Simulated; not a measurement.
Reaction (hydrogenolysis of a C–F bond): `FC1CCC1(F)F` + H₂ → `F[C@@H]1CC[C@H]1F` + H–F

Computed with an electronic-structure code on PBE0-D4/def2-TZVP structures; ΔE is electronic, products minus reactants. CCSD(T)/CBS is the MP2 limit (def2-TZVPP, def2-QZVPP) plus CCSD(T) − MP2 in def2-TZVPP, frozen cores. This one scheme is used for every species. Functionals use def2-TZVPP. B3LYP here is the variant with VWN-RPA as its local correlation; programs differ in this. HSE06 is defined as in plane-wave codes.

```
         level  ΔE (kJ/mol)
        PBE-D4        -66.7
      PBE-QIDH        -79.4
          PBE0        -75.0
         B3LYP        -71.2
         HSE06        -74.9
         BHLYP        -74.1
   HF/def2-SVP        -65.5
MP2/def2-QZVPP        -85.7
```

Question: What does CCSD(T)/CBS give? (Best estimate.)

Answer: Computed: -79.9 kJ/mol. The listed levels differ from it by 13.2, 0.5, 4.9, 8.7, 5.0, 5.8, 14.4, -5.8 kJ/mol.

Largest T1 diagnostic among the species: 0.011.

From r2SCAN to r2SCAN0 (25 % exact exchange), in def2-TZVPP and without D4, ΔE moves by −8.1 kJ/mol. At CCSD(T), def2-SVP lies +20.7 kJ/mol from the extrapolated value and def2-TZVPP +4.1 kJ/mol.

CCSD(T)/CBS has its own doubt, a few kJ/mol and more with outer-core shells, so smaller differences from it don't rank the levels.

Wall-clock times of runs on species here (2 to 12 atoms): CCSD(T)/def2-QZVPP single point (2 runs), 0.15 to 0.75 s each on 2 threads; CCSD(T)/def2-TZVPP single point (4 runs), 0.1 s to 6.3 min each on 2 to 4 threads. They ran on AMD EPYC 9R45 or Intel Xeon Platinum 8259CL (where recorded). Some hosts were shared, so the times are rough. The program was a development build.
